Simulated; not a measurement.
Reactions of `F[Si](F)(F)B(Cl)Cl`.

Isolated molecules relaxed with PBE0-D4/def2-TZVP; ΔE leaves out vibrations. CCSD(T)/CBS adds triple-zeta CCSD(T) − MP2 to the extrapolated MP2 energy (def2 sets, frozen cores). This one scheme is used for every species. Functionals use def2-TZVPP. Elements past krypton have def2 core potentials. For I, Se outer-core shells are correlated without core-valence functions, which leaves a few kJ/mol of doubt a bond. Scalar relativity is left out up to krypton. One conformer a species, not always the lowest.

| reaction | ωB97M-V (kJ/mol) | B2PLYP (kJ/mol) |
| --- | --- | --- |
| `F[Si](F)(F)B(Cl)Cl` + CH₃OH → `COB(Cl)Cl` + `F[SiH](F)F` | -166 | -168 |
| `F[Si](F)(F)B(Cl)Cl` + HI → `ClB(Cl)I` + `F[SiH](F)F` | -74 | -78 |
| `F[Si](F)(F)B(Cl)Cl` + `BCl` → `F[Si](F)(F)BCl` + `ClBCl` | -1 | -2 |
| `F[Si](F)(F)B(Cl)Cl` + `FBF` → `FB(F)[Si](F)(F)F` + `ClBCl` | 10 | 8 |
| `F[Si](F)(F)B(Cl)Cl` + `F[Si](F)(F)S` → `F[Si](F)(F)S[Si](F)(F)F` + `ClBCl` | -80 | -74 |
| `F[Si](F)(F)B(Cl)Cl` + propene → `C=CCB(Cl)Cl` + `F[SiH](F)F` | -35 | -33 |
| `F[Si](F)(F)B(Cl)Cl` + H₂Se → `ClB(Cl)[SeH]` + `F[SiH](F)F` | -86 | -90 |
| `F[Si](F)(F)B(Cl)Cl` + H₂O → `OB(Cl)Cl` + `F[SiH](F)F` | -161 | -163 |

(1) Give the CCSD(T)/CBS values in the same order. (An estimate is asked.)

Largest T1 diagnostic: 0.013, for `FB(F)[Si](F)(F)F`.

## Answers

(1) The program gave: -163, -81, -1, 11, -77, -36, -92, -153 kJ/mol.

Wall-clock times of runs on species here: PBE0-D4/def2-TZVP vibrational analysis (19 runs), 0.8 s to 3.8 min each. They ran on 2 to 4 threads of various AMD EPYC, Arm Neoverse and Intel Xeon processors (where recorded), plus one NVIDIA H100 GPU for one of the runs. Some shared hosts and GPUs; development build.
